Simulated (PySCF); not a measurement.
Species: CoBr(CO)4, C4BrCoO4 (singlet state).
Structure used (PBE0-D3(BJ)/def2-SVP), in Å, numbered top down from 1:
```
atom  x, y, z in Å
Co1    0.0242   -0.0038    0.0936
Br2    0.1125    0.0200    2.4934
C3    -0.0203   -0.0195   -1.6666
O4    -0.0461   -0.0311   -2.8029
C5     1.8376   -0.0290    0.1849
O6     2.9681   -0.0488    0.2918
C7    -0.8830    1.5616    0.2587
O8    -1.4563    2.5296    0.4124
C9    -0.9120   -1.5495    0.2851
O10   -1.4998   -2.5061    0.4539
```

Computed at PBE0/pcSseg-1 (pcSseg-2 on Co) (PySCF, non-relativistic), with Q(59Co) = 0.42 b, Q(79Br) = 0.313 b, Q(17O) = −0.0256 b: Co1, 59Co (I = 7/2): χzz = 266.0 MHz, η = 0.039; Br2, 79Br (I = 3/2): χzz = 446.7 MHz, η = 0.005; O4, 17O (I = 5/2): χzz = 1.560 MHz, η = 0.047; O6, 17O (I = 5/2): χzz = 2.061 MHz, η = 0.395; O8, 17O (I = 5/2): χzz = 2.096 MHz, η = 0.376.

Q: Where would the pure quadrupole (NQR) lines of 59Co at Co1 fall for the rigid, isolated species?

A: From the eigenvalues of H = χ/[4I(2I − 1)] × [3Iz² − I(I + 1) + η(Ix² − Iy²)], steps between neighbouring levels, labelled as for η = 0: ±1/2↔±3/2 19.11 MHz, ±3/2↔±5/2 37.97 MHz, ±5/2↔±7/2 57.00 MHz (cobalt bonded to Br and 4 C).

Q: Where would the pure quadrupole (NQR) lines of 79Br at Br2 fall for the rigid, isolated species?

A: From ν = (|χ|/2)√(1 + η²/3): ν = 223.3 MHz (bromine bonded to Co). For 81Br the ratio of quadrupole moments, 0.8354, gives 186.6 MHz.

Q: Where would the pure quadrupole (NQR) lines of 17O at O4 fall for the rigid, isolated species?

A: From the eigenvalues of H = χ/[4I(2I − 1)] × [3Iz² − I(I + 1) + η(Ix² − Iy²)], steps between neighbouring levels, labelled as for η = 0: ±1/2↔±3/2 0.235 MHz, ±3/2↔±5/2 0.468 MHz (oxygen bonded to C).

Q: Find the zero-field quadrupole resonance frequencies of 17O at O6.

A: From the eigenvalues of H = χ/[4I(2I − 1)] × [3Iz² − I(I + 1) + η(Ix² − Iy²)], steps between neighbouring levels, labelled as for η = 0: ±1/2↔±3/2 0.358 MHz, ±3/2↔±5/2 0.601 MHz (oxygen bonded to C).

Q: Find the zero-field quadrupole resonance frequencies of 17O at O8.

A: From the eigenvalues of H = χ/[4I(2I − 1)] × [3Iz² − I(I + 1) + η(Ix² − Iy²)], steps between neighbouring levels, labelled as for η = 0: ±1/2↔±3/2 0.359 MHz, ±3/2↔±5/2 0.612 MHz (oxygen bonded to C).

In a crystal, neighbours and librations shift these lines. The calculation is non-relativistic, for bromine too. With a basis this small, the couplings can be 20 % off. Field gradients at transition-metal nuclei can change strongly with the functional.

Run time: the PBE0/pcSseg-1 Co:pcSseg-2 NMR shielding run behind this (10 atoms in its input) needed 90 s of wall time on one thread of AMD EPYC 7B13, with a peak memory of 1.4 GiB. The host was shared with other jobs.
